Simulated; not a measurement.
Program: an electronic-structure code.

Input file:

```yaml
crystal:
  periodic: [false, false, false]
  atoms:
    - { symbol: Si, position_ang: [-0.5462, -0.2433, -1.2666] }
    - { symbol: Cl, position_ang: [0.8278, -1.9484, -0.0843] }
    - { symbol: H, position_ang: [-0.3722, -1.1603, -2.4345] }
    - { symbol: H, position_ang: [-1.9405, -0.5326, -0.9519] }
    - { symbol: Si, position_ang: [0.7056, 1.622, -1.8081] }
    - { symbol: H, position_ang: [-0.5559, 0.0056, 1.6161] }
    - { symbol: F, position_ang: [-0.7087, 0.5652, 0.5598] }
    - { symbol: H, position_ang: [0.3658, -1.6058, 1.5738] }
    - { symbol: "N", position_ang: [-0.2089, -0.8921, 2.5405] }
    - { symbol: H, position_ang: [1.4301, 2.2412, -0.6949] }
    - { symbol: H, position_ang: [-0.2073, 2.6295, -2.3618] }
    - { symbol: H, position_ang: [1.6921, 1.3349, -2.856] }
    - { symbol: H, position_ang: [-0.9617, -1.4143, 2.9541] }
    - { symbol: H, position_ang: [0.4799, -0.6017, 3.214] }
magnetization:
  spin_polarized: true
basis:
  gaussian: { orbitals: STO-3G }
hamiltonian:
  xc: b3lyp
md:
  timestep: 0.5
  n_steps: 25
  ensemble: npt_langevin
  temperature: 100.0
  initial_velocities: maxwell_boltzmann
  seed: 490093
  pressure: 1.0
```

Launched with:

```bash
$ dft run input.yaml --threads 1 --pin off --max-ram 2048MiB --backend cpu --events-out ev --progress --plain --runs-dir out
```

**Question.** What does the program answer?

**Answer.** The input was rejected before any iteration.

```
Error: invalid value for `basis.gaussian`: such a run doesn't read md.pressure; remove what it names
```

The B3LYP/STO-3G dynamics run behind this (14 atoms in its input) lasted 0.02 s of wall time on one thread of Arm Neoverse V1. The host was shared, so the time is rough. The program was a development build.
